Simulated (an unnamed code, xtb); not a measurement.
**Two structures of C3H6AgB**

Structure X is a singlet given by its coordinates and structure Y is a singlet given by its coordinates. Both are isolated molecules in the gas phase, relaxed with PBE0-D3(BJ)/def2-SVP.

X (Å):

```csv
atom,x (Å),y (Å),z (Å)
C,-0.6448,-1.7817,-0.0149
C,-1.4590,0.2657,0.2673
C,-1.0017,-0.6144,-0.9316
Ag,-2.4541,-2.8043,0.6663
B,-0.9698,-0.9388,1.2192
H,0.0272,-2.6115,-0.2743
H,-0.7871,-1.0643,2.4133
H,-2.5217,0.5572,0.2633
H,-0.8732,1.1941,0.3777
H,-0.0933,-0.2143,-1.4189
H,-1.7385,-0.7812,-1.7371
```

Close contacts (Å): C1–C3 1.53, C1–Ag4 2.19, C1–B5 1.53, C2–C3 1.56, C2–B5 1.61, Ag4–B5 2.45, C1–H6 1.10, C2–H8 1.10, C2–H9 1.10, C3–H10 1.11, C3–H11 1.10, B5–H7 1.21.

Y (Å):

| atom | x (Å) | y (Å) | z (Å) |
| --- | --- | --- | --- |
| C | 0.6263 | 0.5501 | 0.7961 |
| C | 1.0598 | -0.0417 | -0.4795 |
| C | 1.8172 | -1.1410 | -0.6236 |
| Ag | -1.4425 | -0.1454 | 1.2874 |
| B | 0.7481 | -0.0505 | 2.1852 |
| H | 0.5546 | 0.6524 | 3.1589 |
| H | 1.0774 | -1.2098 | 2.3515 |
| H | 0.4248 | 1.6290 | 0.7144 |
| H | 0.7655 | 0.4953 | -1.3911 |
| H | 2.1095 | -1.4975 | -1.6143 |
| H | 2.1704 | -1.7064 | 0.2433 |

Close contacts (Å): C1–C2 1.47, C1–Ag4 2.24, C1–B5 1.52, C2–C3 1.34, Ag4–B5 2.37, C1–H8 1.10, C2–H9 1.10, C3–H10 1.09, C3–H11 1.09, B5–H6 1.22, B5–H7 1.22.

**Question.** Estimate which is lower in electronic energy at CCSD(T)/def2-SVP + ΔMP2/def2-TZVPP, and by roughly how much.

**Answer.** The CCSD(T)/def2-SVP + ΔMP2/def2-TZVPP calculation puts structure Y lower, by 0.215 eV.

The same difference at several levels:

```json
{"level": "PBE0-D3(BJ)/def2-SVP", "geometry": "PBE0-D3(BJ)/def2-SVP", "E(Y) − E(X) (eV)": "+0.007", "departure from the last row (eV)": "+0.222", "job, with rough time for the two": "optimisation, 1.8 min"}
{"level": "HF/def2-SVP", "geometry": "PBE0-D3(BJ)/def2-SVP", "E(Y) − E(X) (eV)": "−0.364", "departure from the last row (eV)": "−0.149", "job, with rough time for the two": "part of the CCSD(T) run"}
{"level": "MP2/def2-SVP", "geometry": "PBE0-D3(BJ)/def2-SVP", "E(Y) − E(X) (eV)": "−0.062", "departure from the last row (eV)": "+0.153", "job, with rough time for the two": "part of the CCSD(T) run"}
{"level": "CCSD(T)/def2-SVP", "geometry": "PBE0-D3(BJ)/def2-SVP", "E(Y) − E(X) (eV)": "−0.201", "departure from the last row (eV)": "+0.015", "job, with rough time for the two": "single point"}
{"level": "CCSD(T)/def2-SVP + ΔMP2/def2-TZVPP", "geometry": "PBE0-D3(BJ)/def2-SVP", "E(Y) − E(X) (eV)": "−0.215", "departure from the last row (eV)": "", "job, with rough time for the two": "single point, 84 s"}
```

PBE0-D3(BJ)/def2-SVP finds them nearly level. The largest departure from CCSD(T)/def2-SVP + ΔMP2/def2-TZVPP is that of PBE0-D3(BJ)/def2-SVP, 0.222 eV. Levels run at GFN2-xTB geometries aren't shown. The last row adds to CCSD(T) the change of the MP2 difference between the two basis sets, here −0.015 eV.

With harmonic frequencies from PBE0-D3(BJ)/def2-SVP (ideal gas, rigid rotor, one conformer each, 200 K, 1 atm): on the last row, ΔE + ΔZPE = −0.278, ΔH = −0.266, ΔG = −0.293 eV.

The correlated steps freeze 4 core orbitals; the last core shell of Ag is correlated, in a basis made for valence electrons. Atoms past krypton carry core potentials in the def2 sets and no spin–orbit term is included. Run with the unnamed code; the last row on 2 threads of Arm Neoverse V1 on a shared host.

Cost: 14 timed runs behind this (inputs of 11 atoms), on 2 threads of Arm Neoverse V1. The machines were shared with other jobs. The unnamed code was a development build.
